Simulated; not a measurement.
All-electron atom: O3+ in 1s1 2s2 2p1 3d1 (not the ground configuration).

Calculated with a radial shooting solver on a logarithmic mesh with Libxc functionals: non-relativistic Kohn-Sham, r2SCAN, spin-polarised, spherical densities, point nucleus; open shells are filled with parallel spins first; meta-GGA in the generalised Kohn-Sham scheme.

Energy parts (eV):
part                     energy
total                 -1335.374
kinetic                1332.617
electron-nucleus      -2915.773
Hartree                 378.057
exchange-correlation   -130.274

Orbitals (lengths in bohr, moments of r in powers of bohr):
| orbital | occ. | eigenvalue (eV) | <r> |
|---|---|---|---|
| 1s up | 1 | -694.4527 | 0.1900 |
| 1s down | 0 | -597.5577 | 0.1908 |
| 2s up | 1 | -102.3604 | 0.8736 |
| 2s down | 1 | -95.6131 | 0.9003 |
| 2p up | 1 | -89.2876 | 0.7803 |
| 2p down | 0 | -74.6203 | 0.8914 |
| 3s up | 0 | -30.1253 | 2.430 |
| 3p up | 0 | -26.5506 | 2.468 |
| 3d up | 1 | -21.5014 | 2.382 |
| 4f up | 0 | -9.6375 | 4.649 |

The highest occupied level is 3d up at -21.501 eV. The configuration is held as typed, so some empty levels lie below it. Summed over all electrons, <r^2> = 9.252 bohr^2, which gives a Langevin (diamagnetic) susceptibility term of -7.33 x 10^-6 cm^3/mol. Spin moment in Bohr magnetons: 3. Virial ratio -V/T = 2.00207. The spin density at the nucleus is 161.6 e/bohr^3 (1s 161.0, 2s 0.6), a Fermi contact field of 8.47e+03 T. The electron density at the nucleus is 188.5 e/bohr^3. The density falls to 0.001 e/bohr^3 at r = 3.55 bohr.

The calculation behind this needed 0.12 s (wall time) on one thread (processor not recorded).
